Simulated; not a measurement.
Start from `BCN[SiH2]C` and change one atom or group to get `C[SiH2]NCO`.

PBE0-D4/def2-TZVP geometries, multiplicity 1. Each molecule was computed in one conformer, which needn't be the lowest.

| property | `BCN[SiH2]C` |
| --- | --- |
| LUMO energy (ωB97M-V/def2-TZVPP) / eV | 0.49 |
| HOMO–LUMO gap (PBE/def2-TZVPP) / eV | 2.96 |
| HOMO energy (PBE/def2-TZVPP) / eV | -5.40 |
| HOMO energy (ωB97M-V/def2-TZVPP) / eV | -9.04 |
| LUMO energy (PBE/def2-TZVPP) / eV | -2.44 |
| LUMO energy (PBE0/def2-TZVPP) / eV | -1.41 |

(1) Give the same properties after the change, and the shifts. (Estimate.)

## Answers

(1) The program gave:
| property | `C[SiH2]NCO` | shift |
| --- | --- | --- |
| LUMO energy (ωB97M-V/def2-TZVPP) / eV | 2.23 | 1.74 |
| HOMO–LUMO gap (PBE/def2-TZVPP) / eV | 5.57 | 2.61 |
| HOMO energy (PBE/def2-TZVPP) / eV | -5.68 | -0.28 |
| HOMO energy (ωB97M-V/def2-TZVPP) / eV | -9.40 | -0.36 |
| LUMO energy (PBE/def2-TZVPP) / eV | -0.11 | 2.33 |
| LUMO energy (PBE0/def2-TZVPP) / eV | 0.72 | 2.13 |

With PBE0 the HOMO falls by 0.35 eV and the LUMO rises by 2.13 eV, so the gap widens by about 2.48 eV. PBE moves the HOMO by -0.28 eV and ωB97M-V by -0.36 eV.

Positive LUMOs are unbound, so they and the gaps depend on the basis.

Wall times of runs on species here (14 to 15 atoms): PBE0-D4/def2-TZVPP single point (2 runs), 2.4 to 3.9 s each; wB97M-V/def2-TZVPP single point (2 runs), 7.5 to 16 s each; PBE0-D4/def2-TZVP relaxation (2 runs), 24 s to 2.6 min each. They ran on 4 threads of Arm Neoverse V1 or Intel Xeon Platinum 8559C. The hosts were shared, so the times are rough. The program was a development build.
